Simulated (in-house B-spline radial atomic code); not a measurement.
**BHandHLYP excitations of Pa VI (Pa5+)**

Method: BHandHLYP. Computed with a B-spline radial code for spherical atoms: linear response of the closed shell [Xe] 4f14 5d10 6s2 6p6 with the functional's adiabatic kernel; scalar-relativistic (spin-free one-electron X2C), finite nucleus, no spin-orbit coupling, no double excitations, S, P, D and F terms only; shells from n = 4 respond. Only terms of natural parity with L up to 3 were computed.

Spin-orbit coupling is strong here, so these LS terms don't match observed levels.

Command:
```bash
python run_td.py task.json out
```
Settings (radii: box in bohr, nucleus in fm):
```
Z                        91
electrons                86
configuration            [Xe] 4f14 5d10 6s2 6p6
hamiltonian              x2c
method                   bhandhlyp
box_radius               16.35
rms_radius               5.69952
intervals                70
```

Cost of the run: 9 s on 1 thread of Arm Neoverse N1 (shared host).

The lowest states, in the order of their Tamm-Dancoff energies; the method's threshold (minus the highest occupied level) is 73.54 eV. Labels give the largest channel, * marks a mixed state, and oscillator strengths are full-response dipole values. Semilocal kernels can invert the small singlet-triplet splittings of Rydberg terms. Energies in eV:

| state | full response | Tamm-Dancoff | oscillator strength |
| --- | --- | --- | --- |
| 6p → 5f 3D | 16.917 | 16.975 | - |
| 6p → 5f 1D | 20.147 | 20.406 | - |
| 6p → 6d 3P | ? | ? | - |
| 6p → 6d 3F | 25.955 | 26.076 | - |
| 6p → 6d 1F | 27.673 | 27.701 | - |
| 6p → 7s 3P | ? | ? | - |

(1) Where does 6p → 7s 3P lie?

(2) Where does 6p → 6d 3P lie?

(3) How large is the singlet-triplet splitting of 6p → 5f (D terms) in Tamm-Dancoff?

(4) What polarisabilities and dispersion coefficient does the method give?

## Answers

(1) At 31.44 eV in full response, 31.45 eV in Tamm-Dancoff.

(2) At 25.569 eV in full response, 25.628 eV in Tamm-Dancoff.

(3) 3.43 eV, from the unrounded values.

(4) Dipole 6.027 bohr³, quadrupole 20.36 bohr⁵, C6 39.18 hartree·bohr⁶ for two such species.
